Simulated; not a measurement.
`BCN[SiH3]` + H₂O → `BO` + `CN[SiH3]`  (formal hydrolysis of a B–C bond)

Computed with an electronic-structure code on PBE0-D4/def2-TZVP structures; ΔE is electronic, products minus reactants. CCSD(T)/CBS is the MP2 limit (def2-TZVPP, def2-QZVPP) plus CCSD(T) − MP2 in def2-TZVPP, frozen cores. This one scheme is used for every species. Functionals use def2-TZVPP. One conformer a species, not always the lowest.

`BCN[SiH3]`:

Cartesian coordinates in Å:
```
B -1.588 -1.148 -1.000
C -0.224 -0.741 -0.401
N -0.089 0.589 0.142
Si 1.324 1.192 0.901
H -1.692 -2.224 -1.512
H -2.547 -0.431 -0.935
H 0.550 -0.944 -1.161
H -0.035 -1.534 0.355
H -0.955 1.091 0.235
H 1.056 2.605 1.273
H 1.712 0.431 2.127
H 2.488 1.114 -0.026
```

H₂O:

```xyz
3

O    -0.288    0.157    0.210
H     0.211    0.571   -0.498
H     0.077   -0.727    0.288
```

`BO`:

```xyz
5

B     0.237    0.327    0.117
O    -0.696   -0.634    0.261
H     0.423    1.044    1.057
H     0.843    0.443   -0.914
H    -0.807   -1.181   -0.520
```

`CN[SiH3]`:

```xyz
10

C    -0.173   -0.797   -1.135
N    -0.527   -0.340    0.192
Si    0.301    0.929    0.996
H    -1.032   -1.255   -1.632
H     0.131    0.058   -1.746
H     0.653   -1.520   -1.149
H    -0.959   -1.050    0.761
H     0.283    2.135    0.124
H     1.736    0.654    1.316
H    -0.414    1.186    2.273
```

(1) Is it downhill or uphill in electronic energy at CCSD(T)/CBS, and by how much? (Best estimate.)

(2) What do these levels give: PBE0-D4, ωB97M-V, LC-ωPBE, CCSD/def2-SVP, HF/def2-QZVPP, CCSD/CBS(def2)? (Estimate.)

(3) What do rigid-rotor, harmonic-oscillator terms from PBE0-D4/def2-TZVP frequencies (298.15 K, 1 bar) make of the CCSD(T)/CBS value? (Estimate.)

Largest T1 diagnostic among the species: 0.014.

Answers

(1) The program gave: Downhill: ΔE = -1.43 eV.

(2) The calculation gave: PBE0-D4 -1.42, ωB97M-V -1.47, LC-ωPBE -1.46, CCSD/def2-SVP -1.76, HF/def2-QZVPP -1.56, CCSD/CBS(def2) -1.43 eV.

(3) The program gave: ΔZPE = +0.13 eV, ΔH = -1.34 eV, ΔS = -2 J/(mol·K), ΔG = -1.34 eV.

The D4 term adds +0.05 eV with B3LYP and +0.03 eV with PBE0; it sums over pairs of atoms, weighted by their polarisabilities, and B3LYP, whose exchange is more repulsive, gets the larger term. In def2-TZVPP, CCSD(T) changes the Hartree–Fock value by +0.07 eV (the triples alone add −0.00 eV) and MP2 changes it by +0.08 eV.

B3LYP here is the variant with VWN-RPA as its local correlation; programs differ in this.

Wall times of runs on species here (3 to 12 atoms): PBE0-D4/def2-TZVPP single point (4 runs), 0.2 to 5.5 s each; LC-wPBE/def2-TZVPP single point, 2.2 s; wB97M-V/def2-TZVPP single point (4 runs), 0.55 to 17 s each; PBE0-D4/def2-TZVP relaxation (4 runs), 0.8 to 48 s each; CCSD(T)/def2-TZVPP single point (4 runs), 0.3 s to 2.1 min each; PBE0-D4/def2-TZVP vibrational analysis (4 runs), 0.8 s to 2.8 min each. They ran on 2 threads of Intel Xeon 6975P-C (where recorded). Some hosts were shared, and the program was a development build.
